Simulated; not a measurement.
Harmonic frequencies (cm⁻¹) at PBE0-D4/def2-TZVP from the program: 168, 184, 222, 255, 291, 432, 473, 512, 645, 753, 806, 1162, 1523, 3557, 3680.

Each molecule was computed in one conformer, which needn't be the lowest.

Problem. Which molecule is it?
A. `[NH2][V](=[O])([F])[Cl]`
B. `[O]=[V]([OH])([Cl])[Cl]`
C. `[NH]=[V]([F])([F])[Cl]`
D. `[NH2][V](=[O])([OH])[OH]`

Solution. A.

Wall times of runs on species here: PBE0-D4/def2-TZVP vibrational analysis (4 runs), 59 s to 4.2 min each. They ran on 4 threads of various AMD EPYC, Arm Neoverse and Intel Xeon processors (where recorded). Some shared hosts; development build.
